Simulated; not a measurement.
Reactions of `C[NH][Al]([CH3])[F]`.

Program: an electronic-structure code. Geometries: PBE0-D4/def2-TZVP. ΔE: electronic, gas phase. CCSD(T)/CBS adds triple-zeta CCSD(T) − MP2 to the extrapolated MP2 energy (def2 sets, frozen cores). Double bonds are as drawn, so ΔE can hold a change between cis and trans. DFT in def2-TZVPP. def2 core potentials past Kr. For Br, Ge, I, Ta outer-core shells are correlated without core-valence functions, which leaves a few kJ/mol of doubt a bond. Scalar relativity is left out up to krypton. Each species was taken in one conformer, which may not be the lowest.

```tsv
reaction	r2SCAN-D4 (kcal/mol)	PBE0-D4 (kcal/mol)	CCSD/CBS(def2) (kcal/mol)	MP2/CBS(def2) (kcal/mol)
`C[NH][Al]([CH3])[F]` + `[NH]=[Ta]([NH2])([NH2])[NH2]` → `C[N]=[Ta]([NH2])([NH2])[NH2]` + `C[NH][AlH][F]`	15.9	14.9	15.7	14.7
`C[NH][Al]([CH3])[F]` + `CCCBr` → `C[NH][Al]([F])[Br]` + `CCCC`	-38.4	-38.0	-39.5	-39.1
`C[NH][Al]([CH3])[F]` + `C#C[SiH2][GeH3]` → `C#[C][Al]([CH3])[NH]C` + `F[SiH2][GeH3]`	9.7	10.1	9.5	10.5
`C[NH][Al]([CH3])[F]` + `CC(F)I` → `[CH3][Al]([F])[I]` + `CNC(C)F`	-22.6	-23.8	-22.7	-22.2
`C[NH][Al]([CH3])[F]` + `F/C=C(/Cl)Br` → `C[NH][Al]([F])[Cl]` + `C/C(Br)=C\F`	-49.6	-48.8	-51.9	-51.2
`C[NH][Al]([CH3])[F]` + `FC[SiH]([SiH3])S` → `C[NH][Al]([CH3])[SiH3]` + `FC[SiH](F)S`	9.4	9.3	10.1	11.0
`C[NH][Al]([CH3])[F]` + `C#CN[SiH3]` → `[CH3][Al]([F])[NH][SiH3]` + `C#CNC`	-5.2	-4.9	-4.7	-5.0
```

(1) Give the CCSD(T)/CBS values in the same order. (Best estimate.)

Largest T1 diagnostic: 0.018, for `[NH]=[Ta]([NH2])([NH2])[NH2]`.

Results:

(1) The calculation gave: 15.5, -38.6, 9.6, -22.0, -50.7, 9.9, -4.9 kcal/mol.

Wall times of runs on species here (6 to 15 atoms): PBE0-D4/def2-TZVPP single point (22 runs), 1 to 12 s each on 2 to 4 threads, plus one NVIDIA H100 GPU for 2 of the runs; PBE0-D4/def2-TZVP vibrational analysis (16 runs), 30 s to 3.3 min each on 2 to 4 threads, plus one NVIDIA H100 GPU for one of the runs. They ran on various AMD EPYC, Arm Neoverse and Intel Xeon processors (where recorded). Some hosts and some GPUs were shared, so the times are rough. The program was a development build.
